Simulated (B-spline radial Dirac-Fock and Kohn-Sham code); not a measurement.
# The free francium atom: differential elastic cross section for electrons at 19.1 keV

These are calculated numbers from an atomic code on a B-spline grid; the model is relativistic (Dirac) partial waves in the static field of the Dirac-Fock atom with Furness-McCarthy exchange, without polarisation or absorption potentials.

The run's input, task.json:

```json
{"items": [{
  "Z": 87,
  "q": 0,
  "cfg": [[1, 0, 2], [2, 0, 2], [2, 1, 6], [3, 0, 2], [3, 1, 6], [3, 2, 10], [4, 0, 2], [4, 1, 6], [4, 2, 10], [4, 3, 14], [5, 0, 2], [5, 1, 6], [5, 2, 10], [6, 0, 2], [6, 1, 6], [7, 0, 1]],
  "A": 223,
  "rrms": 5.6951,
  "do": "elastic",
  "energies": [[19100.0, 0]],
  "theta": [5, 10, 15, 20, 25, 30, 35, 40, 45, 50, 55, 60, 65, 70, 75, 80, 85, 90, 95, 100, 105, 110, 115, 120, 125, 130, 135, 140, 145, 150, 155, 160, 165, 170, 175]
}]}
```

Run with: `python xray2_run.py task.json out`

```
θ (°)  dσ/dΩ (a₀²/sr)  Sherman function
    5            15.2             0.000
   10            1.96             0.002
   15           0.576             0.001
   20           0.247            -0.003
   25           0.131            -0.010
   30          0.0775            -0.017
   35          0.0488            -0.016
   40          0.0325            -0.006
   45          0.0227             0.016
   50          0.0163             0.048
   55          0.0122             0.085
   60         0.00929             0.119
   65         0.00729             0.144
   70         0.00587             0.151
   75         0.00485             0.136
   80         0.00412             0.095
   85         0.00360             0.032
   90         0.00324            -0.048
   95         0.00301            -0.133
  100         0.00287            -0.212
  105         0.00281            -0.278
  110         0.00281            -0.324
  115         0.00285            -0.350
  120         0.00293            -0.359
  125         0.00303            -0.352
  130         0.00314            -0.335
  135         0.00325            -0.310
  140         0.00337            -0.280
  145         0.00349            -0.247
  150         0.00360            -0.212
  155         0.00369            -0.177
  160         0.00378            -0.141
  165         0.00384            -0.106
  170         0.00389            -0.070
  175         0.00392            -0.035
```

The total elastic cross section is 2.81 a₀², the first transport cross section 0.0728 a₀² and the second, weighted with (3/2) sin²θ, 0.126 a₀². The mean deflection is ⟨1 − cos θ⟩ = 0.0259, and 0.70 % of the collisions scatter beyond 90°.

On this grid of angles the cross section has a minimum near 110°.

Phase shifts modulo π (rad) for κ = −1 to −5: 0.222, -1.433, 0.647, -0.094, -0.626.
